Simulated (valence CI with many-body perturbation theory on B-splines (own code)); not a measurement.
**Forbidden lines of Rg VI**

Computed by relativistic CI+MBPT: six valence electrons over a frozen Dirac-Fock core [Rn] 5f14, a basis of 7 s, 7 p, 8 d, 6 f, 4 g, 1 h functions for each j, with the one-electron correlation potential Σ1, the two-electron term Σ2, the three-electron term Σ3, Breit, model QED; selected CI, second order for the rest, scaled by the run's own slope (own B-spline code, finite nucleus).

No measured levels were compared; by estimate terms of the open shell hold to 2 to 4 % of their energy, and close levels can change places; different configurations can be misplaced against each other by 1,000 to 8,000 cm⁻¹. Among the levels kept, up to 1300 cm⁻¹ of a level comes from second order outside the variational space, and about a tenth of that is noise between levels of different J, which matters for small intervals. Only levels of the ground parity were solved; by the run's estimate the other parity begins above the list, which can be wrong where configurations are misplaced. The start configuration was taken from a lighter ion of the sequence.

Lines 51 to 100 of 120 in falling wavelength, among levels below 61897 cm⁻¹, chosen from the decays that carry over 1 % of a level's rate. Wavelengths and rates use the calculated energies, so an error of 2000 cm⁻¹ moves a line at 4048 Å by 8.1 % and its rate by three times that or more. Electric multipoles are in the length gauge, E1 and E2 with the static RPA response of the core. Weak lines are less certain than strong ones. Lines between different terms over intervals too small for the method are left out, as are lines whose strength nearly cancels. The highest levels of a list are the least certain.

Levels are named by their leading jj configuration (3d3/2^4 stands for four electrons in 3d with j = 3/2), which in mixed levels can hold well under half, so a name can repeat and another be missing. Letters in brackets count levels of one name in rising energy.

| λ vac (Å) | Upper | Lower | Type | A (s⁻¹) | Branch % |
| --- | --- | --- | --- | --- | --- |
| 4123 | (6d3/2^3 6d5/2^3) J=4 [a] | (6d3/2^4 6d5/2^2) J=4 | M1 | 2.91e+02 | 99.7 |
| 4078 | (6d3/2^2 6d5/2^4) J=5 | (6d3/2^3 6d5/2^3) J=6 | M1 | 1.68e+02 | 55.2 |
| 4048 | (6d3/2^3 6d5/2^3) J=3 [d] | (6d3/2^4 6d5/2 7s) J=3 | M1 | 1.00e+02 | 35.3 |
| 4020 | (6d3/2^2 6d5/2^4) J=0 | (6d3/2^3 6d5/2^3) J=1 [a] | M1 | 8.17e+02 | 99.8 |
| 4002 | (6d3/2^4 6d5/2 7s) J=3 | (6d3/2^4 6d5/2^2) J=4 | M1 | 1.35e+02 | 89.5 |
| 3971 | (6d3/2^2 6d5/2^4) J=2 [b] | (6d3/2^4 6d5/2 7s) J=3 | M1 | 3.31e+01 | 7.8 |
| 3915 | (6d3/2^3 6d5/2^3) J=3 [c] | (6d3/2^3 6d5/2^3) J=3 [a] | M1 | 6.45e+01 | 41.7 |
| 3887 | (6d3/2^2 6d5/2^4) J=2 [a] | (6d3/2^3 6d5/2^3) J=3 [a] | M1 | 3.56e+02 | 82.7 |
| 3859 | (6d3/2^3 6d5/2^2 7s) J=6 | (6d3/2^3 6d5/2^3) J=6 | M1 | 1.67e+01 | 15.3 |
| 3793 | (6d3/2^3 6d5/2^3) J=4 [b] | (6d3/2^3 6d5/2^3) J=3 [a] | M1 | 9.70e-01 | 2.2 |
| 3764 | (6d3/2^2 6d5/2^4) J=5 | (6d3/2^3 6d5/2^3) J=5 | M1 | 9.32e+01 | 30.7 |
| 3692 | (6d3/2^3 6d5/2^3) J=1 [b] | (6d3/2^4 6d5/2^2) J=0 | M1 | 1.17e+02 | 68.0 |
| 3654 | (6d3/2^2 6d5/2^4) J=2 [b] | (6d3/2^3 6d5/2^3) J=1 [a] | M1 | 9.10e+01 | 21.4 |
| 3577 | (6d3/2^3 6d5/2^2 7s) J=6 | (6d3/2^3 6d5/2^3) J=5 | M1 | 6.92e+00 | 6.3 |
| 3469 | (6d3/2^3 6d5/2^3) J=2 [a] | (6d3/2^4 6d5/2^2) J=2 | M1 | 5.13e+01 | 83.2 |
| 3456 | (6d3/2^2 6d5/2^4) J=4 | (6d3/2^4 6d5/2 7s) J=3 | M1 | 1.20e+01 | 2.2 |
| 3453 | (6d3/2^3 6d5/2^3) J=3 [b] | (6d3/2^4 6d5/2^2) J=2 | M1 | 2.81e+01 | 17.9 |
| 3410 | (6d3/2^2 6d5/2^4) J=3 [a] | (6d3/2^4 6d5/2 7s) J=3 | M1 | 1.66e+01 | 3.6 |
| 3371 | (6d3/2^2 6d5/2^4) J=4 | (6d3/2^3 6d5/2^3) J=4 [a] | M1 | 4.12e+02 | 74.1 |
| 3327 | (6d3/2^2 6d5/2^4) J=3 [a] | (6d3/2^3 6d5/2^3) J=4 [a] | M1 | 1.46e+02 | 31.6 |
| 3221 | (6d3/2^3 6d5/2^3) J=2 [b] | (6d3/2^4 6d5/2^2) J=2 | M1 | 2.07e+02 | 87.3 |
| 3221 | (6d3/2^3 6d5/2^3) J=2 [b] | (6d3/2^4 6d5/2^2) J=2 | E2 | 2.83e+00 | 1.2 |
| 3216 | (6d3/2^3 6d5/2^3) J=3 [d] | (6d3/2^3 6d5/2^3) J=3 [a] | M1 | 4.16e+01 | 14.7 |
| 3194 | (6d3/2^3 6d5/2^2 7s) J=2 | (6d3/2^4 6d5/2 7s) J=3 | M1 | 1.79e+01 | 4.2 |
| 3187 | (6d3/2^3 6d5/2^3) J=5 | (6d3/2^4 6d5/2^2) J=4 | M1 | 6.75e+01 | 93.6 |
| 3187 | (6d3/2^3 6d5/2^3) J=5 | (6d3/2^4 6d5/2^2) J=4 | E2 | 1.30e+00 | 1.8 |
| 3168 | (6d3/2^2 6d5/2^4) J=2 [b] | (6d3/2^3 6d5/2^3) J=3 [a] | M1 | 2.08e+02 | 49.0 |
| 3078 | (6d3/2^3 6d5/2^2 7s) J=4 | (6d3/2^4 6d5/2 7s) J=3 | M1 | 2.99e+01 | 11.6 |
| 3066 | (6d3/2^2 6d5/2^4) J=3 [b] | (6d3/2^4 6d5/2 7s) J=3 | M1 | 2.99e+01 | 8.5 |
| 3010 | (6d3/2^3 6d5/2^2 7s) J=4 | (6d3/2^3 6d5/2^3) J=4 [a] | M1 | 8.52e+01 | 33.1 |
| 2999 | (6d3/2^2 6d5/2^4) J=3 [b] | (6d3/2^3 6d5/2^3) J=4 [a] | M1 | 6.06e+01 | 17.3 |
| 2992 | (6d3/2^3 6d5/2^3) J=6 | (6d3/2^4 6d5/2^2) J=4 | E2 | 1.27e-02 | 19.6 |
| 2968 | (6d3/2^2 6d5/2^4) J=5 | (6d3/2^3 6d5/2^3) J=4 [a] | M1 | 1.67e+01 | 5.5 |
| 2966 | (6d3/2^3 6d5/2^3) J=2 [a] | (6d3/2^4 6d5/2^2) J=4 | E2 | 4.21e+00 | 6.8 |
| 2954 | (6d3/2^3 6d5/2^3) J=3 [b] | (6d3/2^4 6d5/2^2) J=4 | M1 | 1.06e+02 | 67.4 |
| 2831 | (6d3/2^2 6d5/2^4) J=4 | (6d3/2^3 6d5/2^3) J=3 [a] | M1 | 4.47e+01 | 8.0 |
| 2800 | (6d3/2^2 6d5/2^4) J=3 [a] | (6d3/2^3 6d5/2^3) J=3 [a] | M1 | 1.99e+02 | 43.1 |
| 2767 | (6d3/2^3 6d5/2^3) J=1 [b] | (6d3/2^4 6d5/2^2) J=2 | M1 | 1.91e+01 | 11.0 |
| 2767 | (6d3/2^3 6d5/2^3) J=1 [b] | (6d3/2^4 6d5/2^2) J=2 | E2 | 4.23e+00 | 2.4 |
| 2691 | (6d3/2^3 6d5/2^3) J=0 | (6d3/2^4 6d5/2^2) J=2 | E2 | 1.97e+01 | 77.0 |
| 2572 | (6d3/2^3 6d5/2^2 7s) J=4 | (6d3/2^3 6d5/2^3) J=3 [a] | M1 | 3.11e+01 | 12.1 |
| 2564 | (6d3/2^2 6d5/2^4) J=3 [b] | (6d3/2^3 6d5/2^3) J=3 [a] | M1 | 9.52e+00 | 2.7 |
| 2548 | (6d3/2^3 6d5/2^3) J=3 [c] | (6d3/2^4 6d5/2^2) J=2 | M1 | 1.88e+01 | 12.1 |
| 2496 | (6d3/2^3 6d5/2^3) J=4 [b] | (6d3/2^4 6d5/2^2) J=2 | E2 | 1.74e+00 | 3.9 |
| 2266 | (6d3/2^3 6d5/2^3) J=3 [c] | (6d3/2^4 6d5/2^2) J=4 | M1 | 2.73e+01 | 17.6 |
| 2266 | (6d3/2^3 6d5/2^3) J=3 [c] | (6d3/2^4 6d5/2^2) J=4 | E2 | 7.27e+00 | 4.7 |
| 2256 | (6d3/2^2 6d5/2^4) J=2 [a] | (6d3/2^4 6d5/2^2) J=4 | E2 | 1.50e+01 | 3.5 |
| 2232 | (6d3/2^3 6d5/2^3) J=3 [d] | (6d3/2^4 6d5/2^2) J=2 | M1 | 3.18e+01 | 11.2 |
| 2224 | (6d3/2^3 6d5/2^3) J=4 [b] | (6d3/2^4 6d5/2^2) J=4 | M1 | 1.21e+01 | 27.0 |
| 2224 | (6d3/2^3 6d5/2^3) J=4 [b] | (6d3/2^4 6d5/2^2) J=4 | E2 | 5.03e+00 | 11.2 |

Time and hardware: the run behind this took 37 min on one thread of Intel Xeon at 2.3 GHz. The host was shared, so the time is rough.
